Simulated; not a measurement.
Species: Bk II. Configuration: [Rn] 5f9 7s1 (the NIST ground configuration). All-electron calculation, Dirac Kohn-Sham, BLYP, spin-unpolarised, spherical densities, finite nucleus; open shells fill j = l - 1/2 first; Fermi nuclear charge, rms radius 5.82 fm (estimated from 0.836 A^(1/3) + 0.57 fm). Program: a radial shooting solver on a logarithmic mesh with Libxc functionals.

Spin-orbit splittings of the eigenvalues, e(l+1/2) - e(l-1/2), with zeta = 2 splitting/(2l+1) and mean radii in bohr:

[
 {"shell": "2p", "occ.": "6", "splitting (eV)": "4997", "zeta (eV)": "3332", "<r> j=l-1/2": "0.04176", "<r> j=l+1/2": "0.05270"},
 {"shell": "3p", "occ.": "6", "splitting (eV)": "1167", "zeta (eV)": "778.2", "<r> j=l-1/2": "0.1271", "<r> j=l+1/2": "0.1467"},
 {"shell": "3d", "occ.": "10", "splitting (eV)": "229.4", "zeta (eV)": "91.76", "<r> j=l-1/2": "0.1260", "<r> j=l+1/2": "0.1317"},
 {"shell": "4p", "occ.": "6", "splitting (eV)": "312.4", "zeta (eV)": "208.3", "<r> j=l-1/2": "0.2909", "<r> j=l+1/2": "0.3288"},
 {"shell": "4d", "occ.": "10", "splitting (eV)": "56.35", "zeta (eV)": "22.54", "<r> j=l-1/2": "0.3234", "<r> j=l+1/2": "0.3344"},
 {"shell": "4f", "occ.": "14", "splitting (eV)": "15.33", "zeta (eV)": "4.380", "<r> j=l-1/2": "0.3190", "<r> j=l+1/2": "0.3243"},
 {"shell": "5p", "occ.": "6", "splitting (eV)": "78.64", "zeta (eV)": "52.42", "<r> j=l-1/2": "0.6219", "<r> j=l+1/2": "0.7023"},
 {"shell": "5d", "occ.": "10", "splitting (eV)": "11.69", "zeta (eV)": "4.677", "<r> j=l-1/2": "0.7745", "<r> j=l+1/2": "0.8025"},
 {"shell": "5f", "occ.": "9", "splitting (eV)": "1.446", "zeta (eV)": "0.4132", "<r> j=l-1/2": "1.226", "<r> j=l+1/2": "1.278"},
 {"shell": "6p", "occ.": "6", "splitting (eV)": "12.07", "zeta (eV)": "8.048", "<r> j=l-1/2": "1.493", "<r> j=l+1/2": "1.767"}
]

Timing: the run behind this needed 0.26 s of wall time on one thread (processor not recorded).
